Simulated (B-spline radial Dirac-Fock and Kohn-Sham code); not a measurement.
# Binding energies of Fm⁶⁸⁺

System: fermium as Fm⁶⁸⁺ in the configuration [Ar] 3d10 4s2 4p2; nuclear rms radius 5.8852 fm (A = 257).

The computed values come from a radial atomic solver: Dirac-Fock energy differences between relaxed states, corrected for Breit and QED terms. No correlation. Energies are counted from the vacuum level.

All terms are in eV, carry their sign (relaxation lowers the binding energy) and add up to the binding energy; ⟨r⟩ is the mean radius of the orbital in the initial state.

```
subshell  −ε (Koopmans)  relaxation    Gaunt  retardation  self-energy  vacuum polarisation  binding energy  ⟨r⟩ (bohr)
      1s       147540.0      -66.00  -713.91        68.97      -484.13               137.69        146482.7       0.012
      2s        32235.6      -24.06   -93.10         7.65       -84.55                23.55         32065.1       0.049
   2p1/2        31317.7      -29.86  -153.50        13.22       -11.48                 3.80         31139.8       0.039
   2p3/2        25441.4      -22.86   -93.12        23.05        -8.08                -0.64         25339.7       0.051
      3s        11496.0       -4.63   -21.78         2.08       -20.66                 5.80         11456.8       0.127
   3p1/2        11087.5       -5.75   -34.35         2.60        -3.46                 1.05         11047.6       0.119
   3p3/2         9633.5       -4.05   -20.84         5.36        -2.45                -0.20          9611.3       0.137
   3d3/2         9032.5       -5.80   -15.99         1.70         1.04                -0.23          9013.2       0.118
   3d5/2         8750.8       -5.11   -11.74         1.86         0.36                -0.21          8736.0       0.123
      4s         5609.3       -0.52    -7.75         0.88        -7.08                 1.99          5596.8       0.253
      4p         5101.9       -0.48    -8.75         1.74        -0.98                 0.08          5093.5       0.274
```

For the deepest level, K (1s), the Breit terms make up -0.440 % of the binding energy, QED -0.237 % and orbital relaxation -0.045 %.

Spin-orbit splittings: 2p 5800.1 eV, 3p 1436.3 eV, 3d 277.3 eV.

Going to the tabulated ground configuration of the next ion removes an electron from N2,3 (4p), computed at 5093.5 eV. NIST lists 5420 ± 50 eV as the ionisation energy of this species (theoretical), +326.50 eV from the computed value. Where a p, d or f shell is open in either ion the computed value averages over both j values and all terms, while the table refers to the lowest levels; that difference holds spin-orbit splitting (largest in heavy or highly charged ions), term energies where several electrons share open shells, and correlation, and it can reach 10 % or more.
